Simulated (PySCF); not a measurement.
Job file and geometry (Å, from GFN2-xTB) of an NMR shielding run on SMILES [Br][Al-]([Br])([Br])[Br], [AlBr4]-, GIAO PBE0/pcSseg-1 NMR shielding, non-relativistic, gas phase in PySCF; density fitting, a coarse starting grid and PySCF grid level 2 are the driver's defaults:

```
{"job": {"kind": "nmr", "xc": "PBE0", "basis": "pcSseg-1"}, "charge": -1, "multiplicity": 1}
Br     0.359630    -1.741970    -1.487457
Al     0.001680     0.000811    -0.003302
Br    -0.694453     1.877388    -1.169525
Br     1.971465     0.476608     1.119365
Br    -1.629700    -0.609984     1.523734
```

Q: What does the program print?

A: 
```
coarse grid: 35680 points
cycle   1  E = -10536.9909085865  dE = -4.632e+00  |g| = 1.325e+00  |ddm| = 2.625e+00
cycle   2  E = -10537.0218156465  dE = -3.091e-02  |g| = 5.317e-01  |ddm| = 6.021e-01
cycle   3  E = -10537.0353070487  dE = -1.349e-02  |g| = 1.268e-01  |ddm| = 3.352e-01
cycle   4  E = -10537.0379956661  dE = -2.689e-03  |g| = 4.787e-02  |ddm| = 1.631e-01
cycle   5  E = -10537.0386757251  dE = -6.801e-04  |g| = 6.253e-03  |ddm| = 5.333e-02
cycle   6  E = -10537.0386819346  dE = -6.209e-06  |g| = 4.228e-04  |ddm| = 7.554e-03
final grid: 64192 points
cycle   7  E = -10537.0386929435  dE = -1.018e-07  |g| = 3.108e-04  |ddm| = 1.018e-03
cycle   8  E = -10537.0386929466  dE = -3.194e-09  |g| = 2.794e-04  |ddm| = 4.803e-04
cycle   9  E = -10537.0386929535  dE = -6.808e-09  |g| = 2.825e-05  |ddm| = 2.173e-04
cycle  10  E = -10537.0386929535  dE = -8.367e-11  |g| = 7.524e-06  |ddm| = 2.378e-05
converged SCF energy = -10537.0386929535

GIAO shielding tensors (ppm)
atom      isotropic    diamagn.    paramagn.     s11        s22        s33       span
  0 Br    2592.730    3125.722    -532.993   2436.635   2436.817   2904.737    468.101
  1 Al     432.076     790.268    -358.192    432.020    432.098    432.111      0.091
  2 Br    2592.865    3125.721    -532.855   2436.870   2437.064   2904.661    467.791
  3 Br    2592.842    3125.723    -532.880   2436.811   2437.014   2904.701    467.890
  4 Br    2592.826    3125.726    -532.899   2436.822   2437.007   2904.650    467.828
```

Relativistic effects, spin–orbit coupling among them, are left out; they matter for Br and for the light atoms bonded to it.

Size and cost of the density-fitted run: 188 basis functions, 48 s wall time on 1 thread of an Arm Neoverse V1, shared host.
